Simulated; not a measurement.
Consider the substitution at a C–B bond: `CSB(C)O` + `OB(F)Br` → `COB(F)Br` + `CSBO`.

Computed with an electronic-structure code on PBE0-D4/def2-TZVP structures; ΔE is electronic, products minus reactants. CCSD(T)/CBS adds triple-zeta CCSD(T) − MP2 to the extrapolated MP2 energy (def2 sets, frozen cores). DFT in def2-TZVPP. For Br outer-core shells are correlated without core-valence functions, which leaves a few kJ/mol of doubt a bond. Scalar relativity is left out up to krypton. Each species was taken in one conformer, which may not be the lowest.

```csv
species,r2SCANh energy (Eh)
`CSB(C)O`,-578.73054
`OB(F)Br`,-2774.80133
`COB(F)Br`,-2814.08332
`CSBO`,-539.40848
```

(1) Work out ΔE.

Largest T1 diagnostic among the species: 0.013.

## Answers

(1) ΔE = (-2814.08332) + (-539.40848) − (-578.73054) − (-2774.80133) = 0.04007 Eh = +25.1 kcal/mol. CCSD(T)/CBS gives +24.6 kcal/mol.

The D4 term adds +0.8 kcal/mol with B3LYP and +0.4 kcal/mol with PBE0; it sums over pairs of atoms, weighted by their polarisabilities, and B3LYP, whose exchange is more repulsive, gets the larger term. In def2-TZVPP, CCSD(T) changes the Hartree–Fock value by +2.6 kcal/mol (the triples alone add +0.1 kcal/mol) and MP2 changes it by +3.9 kcal/mol. From BLYP to BHLYP (50 % exact exchange), in def2-TZVPP and without D4, ΔE moves by +1.2 kcal/mol.

B3LYP here is the variant with VWN-RPA as its local correlation; programs differ in this.

Wall times of runs on species here (5 to 12 atoms): PBE0-D4/def2-TZVPP single point (4 runs), 1.1 to 3.4 s each; PBE0-D4/def2-TZVP relaxation (4 runs), 11 to 72 s each; CCSD(T)/def2-TZVPP single point (4 runs), 14 s to 3.4 min each; PBE0-D4/def2-TZVP vibrational analysis (4 runs), 33 s to 3.2 min each. They ran on 2 to 4 threads of Arm Neoverse V1 or Arm Neoverse V2 (where recorded). Some hosts were shared with other jobs. The program was a development build.
